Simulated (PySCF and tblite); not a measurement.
Results of a calculation; reference values are marked as such.
5 regioisomers of C5H4N2S:

```
isomer                                            SMILES
     A  [CH3:1][c:2]1[cH:3][c:4]([C:5]#[N:6])[s:7][n:8]1
     B    [CH3:1][c:2]1[s:3][n:4][cH:5][c:6]1[C:7]#[N:8]
     C    [CH3:1][c:2]1[cH:3][n:4][s:5][c:6]1[C:7]#[N:8]
     D    [CH3:1][c:2]1[cH:3][s:4][n:5][c:6]1[C:7]#[N:8]
     E  [CH3:1][c:2]1[cH:3][c:4]([C:5]#[N:6])[n:7][s:8]1
```

Protocol: conformer search, at most 3 conformers an isomer, GFN2-xTB geometries, energies PBE0/def2-SVP (IEF-PCM, methanol) (D3(BJ) added where defined), weights at 298.15 K with GFN2-xTB thermal terms. Programs: PySCF with density fitting and tblite.

(1) Rank the isomers by free energy at 298.15 K.

## Answers

(1) 
| isomer | ΔG (kcal/mol) | ΔE, lowest conformer | conformers | largest weight % | rms dipole (D) |
| --- | --- | --- | --- | --- | --- |
| B | 0.0 | 0.0 | 1 | 100 | 4.12 |
| A | 2.2 | 2.1 | 1 | 100 | 4.28 |
| E | 3.0 | 2.9 | 1 | 100 | 7.68 |
| C | 3.0 | 2.9 | 1 | 100 | 4.05 |
| D | 3.6 | 3.5 | 1 | 100 | 6.72 |

Cost: the calculation behind this (12 atoms in its input) needed 3 min on one thread of Arm Neoverse V1, with a peak memory of 0.84 GiB. The host was shared with other jobs, which can slow a run.
